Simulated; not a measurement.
All-electron atom: At LXXXI in [He] 2s2 2p1. Calculated with a radial shooting solver on a logarithmic mesh with Libxc functionals: non-relativistic Kohn-Sham, LDA (Slater exchange, Perdew-Wang correlation), spin-unpolarised, spherical densities, point nucleus; relativity is left out, which matters for an element this heavy.

Radial electron density D(r) = 4 pi r^2 rho(r):

r (bohr)   D(r) (e/bohr)
0.0006522          2.073
0.0007179          2.484
0.0007903          2.973
0.0008699          3.554
0.0009576          4.242
0.001054           5.057
0.00116            6.017
0.001267           7.046
0.001395           8.353
0.001535           9.882
0.00169            11.66
0.00186            13.73
0.002048           16.11
0.002254           18.84
0.002481           21.96
0.002731           25.50
0.003006           29.48
0.003309           33.92
0.003642           38.82
0.004009           44.17
0.004413           49.95
0.004858           56.08
0.005348           62.48
0.005839           68.47
0.006428           74.99
0.007075           81.29
0.007788           87.12
0.008573           92.22
0.009437           96.28
0.01039            99.01
0.01143            100.1
0.01259            99.47
0.01385            96.88
0.01525            92.39
0.01679            86.18
0.01848            78.58
0.02034            70.13
0.02239            61.46
0.02465            53.32
0.02691            46.92
0.02963            41.66
0.03261            38.56
0.0359             37.68
0.03951            38.74
0.04349            41.11
0.04788            43.91
0.0527             46.13
0.05801            46.91
0.06386            45.63
0.07029            42.11
0.07737            36.64
0.08517            29.89
0.09375            22.72
0.1032             16.00
0.1136             10.37
0.124              6.435
0.1365             3.482
0.1503             1.694
0.1654            0.7328
0.1821            0.2790
0.2005           0.09236
0.2207           0.02622
0.2429          0.006287

D(r) has 2 maxima, at r = 0.0116, 0.0575 bohr, and minima at 0.0356 bohr, inside which lie 2.19 electrons.

The calculation behind this took 0.03 s of wall time on one thread (processor not recorded).
